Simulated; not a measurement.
Reactions of C2H5GeNO (`C[O][GeH2][C]#N`).

Isolated molecules relaxed with PBE0-D4/def2-TZVP; ΔE leaves out vibrations. CBS: MP2 limit from def2 TZ/QZ plus the TZ coupled-cluster correction, frozen cores. This one scheme is used for every species. DFT in def2-TZVPP. def2 core potentials past Kr. For Ga, Ge, In outer-core shells are correlated without core-valence functions, which leaves a few kJ/mol of doubt a bond. Scalar relativity is left out up to krypton. One conformer a species, not always the lowest.

```
                                                                           reaction  B2PLYP (kJ/mol)  PBE-D4 (kJ/mol)  CCSD(T)/CBS(def2) (kJ/mol)
                                     `C[O][GeH2][C]#N` + H₂ → `N#[C][GeH3]` + CH₃OH               -1               -4                           0
                                             `C[O][GeH2][C]#N` → `COC#N` + `[GeH2]`              272              254                         288
                                 `C[O][GeH2][C]#N` + HCl → `C[O][GeH2][Cl]` + `C#N`              -55              -56                         -53
`C[O][GeH2][C]#N` + `[CH3][In]([OH])[F]` → `C[O][GeH2][OH]` + `[CH3][In]([F])[C]#N`              -26              -20                         -23
                                          `C[O][GeH2][C]#N` → `N=C1[CH2][GeH2][O]1`                7              -39                           1
`C[O][GeH2][C]#N` + `C#[C][Ga]([F])[Cl]` → `C[O][GeH]([F])[C]#N` + `C#[C][GaH][Cl]`               14               13                          13
                                         `C[O][GeH2][C]#N` → `C=[N][GeH]1[CH2][O]1`              148              105                         139
```

Largest T1 diagnostic: 0.016, for `[CH3][In]([OH])[F]`.

Wall times of runs on species here (2 to 10 atoms): PBE-D4/def2-TZVPP single point (17 runs), 0.1 to 3.4 s each; PBE0-D4/def2-TZVPP single point (17 runs), 0.05 to 6 s each; PBE0-D4/def2-TZVP relaxation (17 runs), 0.15 to 48 s each; PBE0-D4/def2-TZVP vibrational analysis (15 runs), 0.15 s to 4.8 min each. They ran on 2 to 4 threads of various AMD EPYC, Arm Neoverse and Intel Xeon processors (where recorded). Some hosts were shared with other jobs. The program was a development build.
